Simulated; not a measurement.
Level of theory: CAM-B3LYP-D3(BJ)/def2-TZVP // PBE0-D3(BJ)/def2-SVP. Isolated molecules, 0 K electronic values unless said otherwise.  In the def2 sets, heavy atoms carry core potentials.

Reference species (SMILES): `[Cl][Sn]([Cl])([CH3])[Cl]` (neutral, multiplicity 1).

* **HOMO**: -10.41 eV
* **HOMO–LUMO gap**: 9.17 eV
* **dipole moment**: 3.52 D

After one change: the HOMO is nearly the same; the HOMO–LUMO gap decreases by 0.03 eV; the dipole moment rises by 0.16 D.

Question: Name the change that produced these shifts. The new species is one of these.
A. `C=[CH][Sn]([Cl])([Cl])[Cl]`
B. `C[C](C)(C)[Sn]([Cl])([Cl])[Cl]`
C. `F[C](F)(F)[Sn]([Cl])([Cl])[Cl]`
D. `C[CH](C)[Sn]([Cl])([Cl])[Cl]`

Answer: A, `C=[CH][Sn]([Cl])([Cl])[Cl]`
